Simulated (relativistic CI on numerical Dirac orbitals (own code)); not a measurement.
**Electric-dipole lines of Og IV**

Method of calculation: Dirac-Coulomb-Breit CI, KLI orbitals optimised for each configuration, model QED, valence Slater integrals scaled by 0.85, P86 correlation energy added to each configuration (own radial code, finite nucleus).

Configurations in the expansion (outside the closed core [Rn] 5f14): 6d¹⁰7s²7p³, 6d¹⁰7s²7p²7d, 6d¹⁰7s7p⁴, 6d¹⁰7s²7p²8s, 6d¹⁰7s²7p²7f, 6d¹⁰7s²7p²8p, 6d¹⁰7s²7p²6f, 6d¹⁰7p⁵, 6d¹⁰7s²7p²9s, 6d¹⁰7s7p³7d, 6d¹⁰7s²7p²8d, 6d¹⁰7s²7p²9p, 6d¹⁰7s²7p6f7d, 6d¹⁰7s²7p²10s, 6d¹⁰7s²7p²9d, 6d¹⁰7s²7p²5g, 6d¹⁰7s²7p²8f, 6d¹⁰7s7p³7f, 6d⁹7s²7p³6f, 6d⁹7s²7p⁴, 6d¹⁰7s²7p7d7f, 6d¹⁰7s²7p6f8s, 6d¹⁰7s²7p5g6f, 6d¹⁰7s7p³8s, 6d¹⁰7s7p²7d8s, 6d¹⁰7s²7p7d², 6d¹⁰7s²7d³, 6d¹⁰7s²7d²8s, 6d¹⁰7s²7d²7f, 6d¹⁰7s²7d²8p, 6d¹⁰7s²6f7d², 6d¹⁰7s²7p6f², 6d¹⁰7s²6f²7d, 6d¹⁰7s²6f²8s, 6d¹⁰7s²6f²7f, 6d¹⁰7s²6f²8p, 6d¹⁰7s²6f³, 6d¹⁰7s²7p7f², 6d¹⁰7s²7d7f², 6d¹⁰7s²7f²8s, 6d¹⁰7s²7f³, 6d¹⁰7s²7f²8p, 6d¹⁰7s²6f7f², 6d¹⁰7s²7p5g², 6d¹⁰7s²5g²7d, 6d¹⁰7s²5g²8s, 6d¹⁰7s²5g²7f, 6d¹⁰7s²5g²8p, 6d¹⁰7s²5g²6f, 6d¹⁰7s²7p8s², 6d¹⁰7s²7d8s², 6d¹⁰7s²7f8s², 6d¹⁰7s²8s²8p, 6d¹⁰7s²6f8s², 6d¹⁰7s²7p7d8s, 6d¹⁰7s²7d7f8s, 6d¹⁰7s²7d8s8p, 6d¹⁰7s²6f7d8s, 6d¹⁰7s²7p6f7f, 6d¹⁰7s²6f7d7f, 6d¹⁰7s²6f7f8s, 6d¹⁰7s²6f7f8p, 6d¹⁰7s²7p5g7d, 6d¹⁰7s²5g7d², 6d¹⁰7s²5g7d8s, 6d¹⁰7s²5g7d7f, 6d¹⁰7s²5g7d8p, 6d¹⁰7s²5g6f7d, 6d¹⁰7p³7d², 6d¹⁰7p²7d³, 6d¹⁰7p²7d²8s, 6d¹⁰7p²7d²7f, 6d¹⁰7p²7d²8p, 6d¹⁰7p²6f7d². Double excitations out of closed p, d and f shells are left out; levels of such configurations are missing from the list, as are those of other unlisted configurations, and high levels can miss mixing partners. These lack a partner that the ground configuration has and come out too high: 6d⁹7s²7p³6f, 6d⁹7s²7p⁴, 6d¹⁰7s²7p²9s, 6d¹⁰7s7p³7d, 6d¹⁰7s²7p²8d.

```csv
λ vac (nm),Lower,Upper,A (s⁻¹),E lower (cm⁻¹),E upper (cm⁻¹)
35.362,6d¹⁰7s²7p³ ²P°3/2 [1],6d¹⁰7s²7p²8d ²D3/2 [96],9.58e+09,0.0,282789.2
35.465,6d¹⁰7s²7p³ ²P°3/2 [1],6d¹⁰7s²7p²8d ²F5/2 [94],6.80e+09,0.0,281965.2
37.089,6d¹⁰7s²7p³ ²P°3/2 [1],6d⁹7s²7p⁴ ²P3/2 [81],1.54e+10,0.0,269621.3
37.311,6d¹⁰7s²7p³ ²P°3/2 [1],6d⁹7s²7p⁴ ²D5/2 [79],1.36e+10,0.0,268019.9
42.773,6d¹⁰7s²7p³ ²P°3/2 [1],6d¹⁰7s7p⁴ ²S1/2 [68],1.56e+10,0.0,233794.7
44.002,6d¹⁰7s²7p³ ²P°3/2 [1],6d¹⁰7s7p⁴ ²P3/2 [60],2.36e+10,0.0,227264.2
46.148,6d¹⁰7s²7p³ ²P°3/2 [1],6d¹⁰7s²7p²7d ²P1/2 [45],1.81e+10,0.0,216694.4
46.843,6d¹⁰7s²7p³ ²P°3/2 [1],6d¹⁰7s²7p²7d ²F5/2 [42],1.19e+10,0.0,213479.6
47.949,6d¹⁰7s²7p³ ²P°3/2 [1],6d¹⁰7s²7p²7d ⁴P3/2 [37],7.17e+09,0.0,208552.9
48.447,6d¹⁰7s²7p³ ²P°3/2 [1],6d¹⁰7s²7p²7d ²D5/2 [34],6.66e+09,0.0,206410.8
76.731,6d¹⁰7s²7p³ ⁴S°3/2 [3],6d¹⁰7s²7p²7d ²D5/2 [55],9.30e+09,92719.1,223043.9
84.240,6d¹⁰7s²7p³ ²D°5/2 [4],6d¹⁰7s²7p²7d ²F7/2 [44],8.27e+09,97961.8,216670.6
85.684,6d¹⁰7s²7p³ ⁴S°3/2 [3],6d¹⁰7s²7p²7d ⁴D5/2 [39],1.37e+09,92719.1,209427.4
86.331,6d¹⁰7s²7p³ ⁴S°3/2 [3],6d¹⁰7s²7p²7d ⁴P3/2 [37],2.00e+09,92719.1,208552.9
89.795,6d¹⁰7s²7p³ ²P°1/2 [6],6d¹⁰7s²7p²7d ²D3/2 [48],5.07e+09,106855.2,218219.6
90.968,6d¹⁰7s²7p³ ²P°3/2 [1],6d¹⁰7s²7p²7d ²D5/2 [7],4.78e+09,0.0,109928.3
96.689,6d¹⁰7s²7p²7d ²D5/2 [7],6d¹⁰7s²7p²8f ²F°7/2 [41],1.08e+09,109928.3,213352.3
106.97,6d¹⁰7s²7p³ ⁴S°3/2 [3],6d¹⁰7s²7p²8s ²P1/2 [19],2.66e+09,92719.1,186205.2
108.96,6d¹⁰7s²7p³ ²D°5/2 [4],6d¹⁰7s²7p²8s ²D3/2 [21],1.78e+09,97961.8,189740.1
110.69,6d¹⁰7s²7p³ ⁴S°3/2 [3],6d¹⁰7s²7p²8s ⁴P3/2 [16],1.20e+09,92719.1,183059.2
111.47,6d¹⁰7s²7p³ ²D°5/2 [4],6d¹⁰7s²7p²8s ²D5/2 [20],1.35e+09,97961.8,187674.2
114.37,6d¹⁰7s²7p³ ²P°3/2 [1],6d¹⁰7s²7p²8s ⁴P1/2 [2],3.10e+09,0.0,87434.5
122.03,6d¹⁰7s²7p²7d ⁴F7/2 [29],6d¹⁰7s²7p²7f ⁴G°9/2 [103],1.32e+09,202479.2,284424.4
122.28,6d¹⁰7s²7p²7d ²G9/2 [36],6d¹⁰7s²7p²7f ²H°11/2 [116],1.43e+09,207475.6,289252.2
123.03,6d¹⁰7s²7p²7d ²D3/2 [5],6d¹⁰7s²7p²7f ²F°5/2 [17],1.20e+09,102557.9,183836.1
133.43,6d¹⁰7s²7p²6f ²F°5/2 [9],6d¹⁰7s²7p²5g ²G7/2 [27],1.97e+09,125986.6,200930.0
133.51,6d¹⁰7s²7p²7d ²D5/2 [7],6d¹⁰7s²7p²7f ²F°7/2 [18],1.28e+09,109928.3,184830.8
137.28,6d¹⁰7s²7p²6f ²F°7/2 [10],6d¹⁰7s²7p²5g ²G9/2 [28],2.55e+09,128541.6,201387.5
170.74,6d¹⁰7s²7p²8p ²P°1/2 [8],6d¹⁰7s²7p²8d ²D3/2 [13],1.04e+09,117427.7,175997.6
175.01,6d¹⁰7s²7p²8s ²D5/2 [20],6d¹⁰7s²7p²8p ²F°7/2 [72],1.26e+09,187674.2,244813.8
177.32,6d¹⁰7s²7p²8s ⁴P3/2 [16],6d¹⁰7s²7p²8p ⁴D°5/2 [69],1.22e+09,183059.2,239452.9
188.34,6d¹⁰7s²7p²8s ⁴P1/2 [2],6d¹⁰7s²7p²8p ²P°3/2 [11],1.16e+09,87434.5,140530.2
256.88,6d¹⁰7s²7p²8p ⁴D°5/2 [69],6d¹⁰7s²7p²8d ⁴F7/2 [89],8.42e+08,239452.9,278381.8
257.44,6d¹⁰7s²7p²8p ²F°7/2 [72],6d¹⁰7s²7p²8d ²G9/2 [100],8.60e+08,244813.8,283657.5
262.90,6d¹⁰7s²7p²8p ²P°3/2 [11],6d¹⁰7s²7p²8d ²D5/2 [14],8.09e+08,140530.2,178567.7
271.49,6d¹⁰7s²7p²8d ²D3/2 [13],6d¹⁰7s²7p²8f ²F°5/2 [40],2.40e+08,175997.6,212831.7
287.48,6d¹⁰7s²7p²8d ²D5/2 [14],6d¹⁰7s²7p²8f ²F°7/2 [41],2.82e+08,178567.7,213352.3
326.78,6d¹⁰7s²7p²7d ²D5/2 [7],6d¹⁰7s²7p²8p ²P°3/2 [11],3.12e+08,109928.3,140530.2
333.41,6d¹⁰7s²7p²8s ⁴P1/2 [2],6d¹⁰7s²7p²8p ²P°1/2 [8],2.62e+08,87434.5,117427.7
357.66,6d¹⁰7s²7p²8p ²P°3/2 [11],6d¹⁰7s²7p²9s ⁴P1/2 [12],4.81e+08,140530.2,168489.7
425.12,6d¹⁰7s²7p²9s ⁴P1/2 [12],6d¹⁰7s²7p²9p ²P°3/2 [22],2.61e+08,168489.7,192012.4
426.83,6d¹⁰7s²7p²7d ²D3/2 [5],6d¹⁰7s²7p²6f ²F°5/2 [9],8.11e+07,102557.9,125986.6
465.83,6d¹⁰7s²7p²9p ²P°3/2 [22],6d¹⁰7s²7p²7d ²F5/2 [42],1.21e+08,192012.4,213479.6
537.25,6d¹⁰7s²7p²7d ²D5/2 [7],6d¹⁰7s²7p²6f ²F°7/2 [10],4.80e+07,109928.3,128541.6
743.78,6d¹⁰7s²7p²8d ²D5/2 [14],6d¹⁰7s²7p²9p ²P°3/2 [22],8.61e+07,178567.7,192012.4
```

Terms are leading LS components. Brackets give the number of a level in order of energy, since labels repeat. The list gives strong lines, with weight on those to low levels, without lines whose two gauges differ by over a factor of 2.5, among the lowest 134 of 8367 levels, so that lines to higher ones, which can be the strongest, are missing, and without lines across small gaps between configurations, and without 55 lines that miss the measured interval by over 3.5 %, start from a term whose rates miss tabulated ones by over 60 %, have gauges far apart or, lacking measured levels, span too small a gap for the errors found; lines with a level outside our table were not tested and can miss by more. Levels whose partners in the same complex of configurations lie outside the list can be far off, and so can their lines. Rates are taken at the computed energies, electric ones in the length gauge.

Correlation outside the listed configurations is missing or only estimated: errors of thousands of cm⁻¹ between configurations and terms are usual at this charge. Rates and lifetimes follow the computed energies and can be off by large factors. The fine structure of a lone outer electron comes out too small, for d and f at times inverted, and misplaced configurations move strength between like terms.

LS names give the leading component of a level, which can be under half, so a name can repeat, a term be missing and a line seem to break the LS rules.

Run time: the run behind this took 18 s of wall time on one thread of Arm Neoverse V2. The host was shared, so the time is rough.
